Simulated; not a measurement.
Ideal-gas functions of C2H3F3Sn, SMILES `C=[CH][Sn]([F])([F])[F]` at 600 K and 1 bar, from a frequency run at PBE0-D4/def2-TZVP.

Molar mass 202.75 g/mol, point group Cs (symmetry number 1), electronic degeneracy 1, moments of inertia 172.012, 305.112, 309.574 u Å². Harmonic wavenumbers (cm⁻¹, unscaled): 57, 92, 117, 172, 179, 195, 295, 494, 558, 644, 650, 653, 1009, 1013, 1032, 1263, 1437, 1663, 3141, 3199, 3231.

Use S(trans) = R[1.5 ln M + 2.5 ln T − 1.1517]; rotational temperatures θ = 24.2544 K / I; S(rot) = R[ln(√π/σ · √(T³/θAθBθC)) + 1.5]; for each mode x = 1.438777 ν̃/T, S = R[x/(eˣ − 1) − ln(1 − e⁻ˣ)] and H = RT x/(eˣ − 1); 1 cm⁻¹ = 0.0119627 kJ/mol; R = 8.31446 J/(mol·K).

Question: By hand: the entropy, in J/(mol·K).

Answer: Translation 189.6. Rotation: θ = 0.141, 0.0795, 0.0783 K, giving 126.3. Vibration, mode by mode: 24.87, 20.90, 18.91, 15.74, 15.41, 14.71, 11.36, 7.38, 6.49, 5.48, 5.42, 5.39, 2.74, 2.72, 2.62, 1.69, 1.21, 0.78, 0.04, 0.03, 0.03, in all 163.9. Electronic 0.0. Sum 479.8 J/(mol·K).

Question: By hand: H − E and G − E in kJ/mol, counted from the electronic energy.

Answer: Zero-point energy ½ × 21094 × 0.0119627 = 126.2; thermal vibration 45.3; translation, rotation and pV give 4 RT = 20.0. H − E = 191.5 kJ/mol, and G − E = 191.5 − 600 × 479.8/1000 = -96.4 kJ/mol.

Vibration gives 34 % of the entropy, 64.7 J/(mol·K) of it from the modes under 150 cm⁻¹: soft modes count most, and the harmonic formula is weakest for them. The sum counts one conformer and one mirror image; others add a mixing term.

Wall-clock times of runs on this molecule (9 atoms): PBE0-D4/def2-TZVP relaxation, 35 s; PBE0-D4/def2-TZVP vibrational analysis, 2.9 min. They ran on 4 threads (processor not recorded). The program was a development build.
